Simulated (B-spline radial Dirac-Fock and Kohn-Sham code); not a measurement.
**Core-hole lifetimes of Fr⁺**

System: Fr⁺, configuration [Xe] 4f14 5d10 6s2 6p6, inside a Watson sphere of charge -1 and radius 1.8 Å (a model of the Madelung potential; inside it an electron's potential energy is raised by 8.0 eV).

Calculated with a B-spline atomic structure program, using a relativistic independent-particle model: LDA orbitals of the hole state, radiative multipoles to third order, Auger rates from the Coulomb interaction with a continuum orbital, Dirac-Fock energies.

Partial widths are in eV. Coster-Kronig decay leaves a hole in the same principal shell; its rates are the weakest part of the model, often 1.5 to 2.5 times too large and more for N holes. Holes without an open Auger channel, or with an unreliable SCF state, are not listed.

| hole | radiative | Auger | Coster-Kronig | total | fluorescence yield | lifetime (fs) |
| --- | --- | --- | --- | --- | --- | --- |
| 1s | 72.5 | 1.89 | 0 | 74.3 | 0.975 | 0.00885 |
| 2s | 1.85 | 2.16 | 11.2 | 15.2 | 0.121 | 0.0432 |
| 2p1/2 | 3.19 | 3.05 | 0.817 | 7.06 | 0.452 | 0.0932 |
| 2p3/2 | 2.74 | 4.30 | 0 | 7.04 | 0.389 | 0.0935 |
| 3s | 0.0809 | 1.48 | 17.7 | 19.3 | 0.00419 | 0.0341 |
| 3p1/2 | 0.0891 | 1.59 | 12.4 | 14.1 | 0.00632 | 0.0467 |
| 3p3/2 | 0.0975 | 2.12 | 9.39 | 11.6 | 0.00840 | 0.0567 |
| 3d3/2 | 0.123 | 2.88 | 0.189 | 3.19 | 0.0385 | 0.206 |
| 3d5/2 | 0.115 | 3.06 | 0 | 3.17 | 0.0361 | 0.208 |
| 4s | 0.00402 | 0.333 | 13.5 | 13.9 | 0.000290 | 0.0475 |
| 4p1/2 | 0.00536 | 0.361 | 13.0 | 13.4 | 0.000401 | 0.0493 |
| 4p3/2 | 0.00371 | 0.401 | 9.38 | 9.78 | 0.000380 | 0.0673 |
| 4d3/2 | 0.00296 | 0.509 | 5.87 | 6.38 | 0.000463 | 0.103 |
| 4d5/2 | 0.00237 | 0.581 | 5.63 | 6.21 | 0.000382 | 0.106 |
| 4f5/2 | 5.86e-05 | 0.119 | 0 | 0.119 | 0.000493 | 5.54 |
| 4f7/2 | 5.37e-05 | 0.118 | 0 | 0.118 | 0.000456 | 5.60 |
